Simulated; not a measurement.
These are the eigenvalues of the occupied orbitals of an atom or ion with whole-number occupations (hartree). Method: Dirac Kohn-Sham, exchange-only LDA, spin-unpolarised, spherical densities, point nucleus; computed with a radial shooting solver on a logarithmic mesh with Libxc functionals.

| orbital | eigenvalue |
|---|---|
| 1s1/2 | -6095.579 |
| 2s1/2 | -1207.639 |
| 2p1/2 | -1168.535 |
| 2p3/2 | -874.9811 |
| 3s1/2 | -319.3473 |
| 3p1/2 | -301.8327 |
| 3p3/2 | -231.7270 |
| 3d3/2 | -206.0993 |
| 3d5/2 | -193.3613 |
| 4s1/2 | -89.31838 |
| 4p1/2 | -81.17310 |
| 4p3/2 | -61.64323 |
| 4d3/2 | -49.40652 |
| 4d5/2 | -46.09134 |
| 4f5/2 | -29.96426 |
| 4f7/2 | -29.01286 |
| 5s1/2 | -23.01772 |
| 5p1/2 | -19.55057 |
| 5p3/2 | -14.19190 |
| 5d3/2 | -9.27498 |
| 5d5/2 | -8.49833 |
| 6p1/2 | -3.87422 |
| 5f5/2 | -2.87818 |
| 6p3/2 | -2.86878 |
| 5f7/2 | -2.73735 |
| 6d3/2 | -1.58971 |

Which element is it, and in what charge state? The configuration may be excited. Open shells, if any, fill j = l - 1/2 first.

Answer. Z = 106, seaborgium, charge +4: Sg4+ in [Xe] 4f14 5d10 5f14 6p6 6d4. The list shows which subshells hold electrons but not how many an open one holds; the 1s level, -6095.6 hartree, gives Z - s = 110.4 by -(Z - s)^2/2, which with screening and relativity narrows Z to a few neighbours, and the depths of the outer levels then fix element, charge and occupations together.

The calculation behind this took 0.29 s of wall time on one thread of Arm Neoverse N1. The host was shared with other jobs, which can slow a run.
